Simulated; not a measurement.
Neutral actinium inside a hard spherical wall (all orbitals vanish at R), configuration held at [Rn] 6d1 7s2 and not refilled when levels cross. Method: scalar-relativistic Kohn-Sham, LDA (Slater exchange, Perdew-Wang correlation), spin-polarised, spherical densities, finite nucleus; open shells are filled with parallel spins first (spin-orbit coupling, left out, can overturn this in heavy ions); Fermi nuclear charge, rms radius 5.6697 fm; computed with a radial shooting solver on a logarithmic mesh with Libxc functionals. Eigenvalues in eV for spin up, with the zero of energy where the potential of the charges vanishes at infinity; a dash marks a level that is unbound or too diffuse for the functional's potential to be trusted. A positive occupied level is held by the wall or, in an anion where self-interaction has pushed it up, behind a barrier. The pressure on the wall is -dE/dV.

R (bohr) = free: E (hartree) -25678.4627; kinetic (hartree) 29766.411; e(6s) -40.818; e(6p) -20.363; e(7s) -4.221; e(6d) -2.536; e(7p, empty) -1.322; e(7d, empty) -; pressure (GPa) 0
R (bohr) = 10: E (hartree) -25678.4591; kinetic (hartree) 29766.444; e(6s) -40.606; e(6p) -20.159; e(7s) -4.059; e(6d) -2.357; e(7p, empty) -0.893; e(7d, empty) 3.125; pressure (GPa) 0.0834
R (bohr) = 8: E (hartree) -25678.4377; kinetic (hartree) 29766.585; e(6s) -39.950; e(6p) -19.536; e(7s) -3.469; e(6d) -1.787; e(7p, empty) 0.263; e(7d, empty) 6.265; pressure (GPa) 0.871
R (bohr) = 7: E (hartree) -25678.3979; kinetic (hartree) 29766.799; e(6s) -39.180; e(6p) -18.817; e(7s) -2.629; e(6d) -1.069; e(7p, empty) 1.766; e(7d, empty) 9.555; pressure (GPa) 2.95
R (bohr) = 6: E (hartree) -25678.2928; kinetic (hartree) 29767.293; e(6s) -37.840; e(6p) -17.584; e(7s) -0.788; e(6d) 0.320; e(7p, empty) 4.868; e(7d, empty) 15.441; pressure (GPa) 10.9
R (bohr) = 3.5: E (hartree) -25675.4908; kinetic (hartree) 29778.805; e(6s) -25.010; e(6p) -4.779; e(7s) 31.205; e(6d) 18.908; e(7p, empty) 49.259; e(7d, empty) 78.052; pressure (GPa) 803
R (bohr) = 3: E (hartree) -25672.1850; kinetic (hartree) 29791.167; e(6s) -16.025; e(6p) 5.869; e(7s) 60.450; e(6d) 34.831; e(7p, empty) 85.333; e(7d, empty) 122.76; pressure (GPa) 2580
R (bohr) = 2.5: E (hartree) -25663.8836; kinetic (hartree) 29820.125; e(6s) 2.353; e(6p) 29.188; e(7s) 121.81; e(6d) 68.600; e(7p, empty) 157.48; e(7d, empty) 207.63; pressure (GPa) 9830
R (bohr) = 1.5: E (hartree) -25549.9646; kinetic (hartree) 30170.785; e(6s) 220.46; e(6p) 294.59; e(7s) 674.48; e(6d) 389.78; e(7p, empty) 764.02; e(7d, empty) 859.35; pressure (GPa) 358000

Timing: 9 timed runs behind this took 0.32 to 0.35 s of wall time each (median 0.34 s), on one thread (processor not recorded).
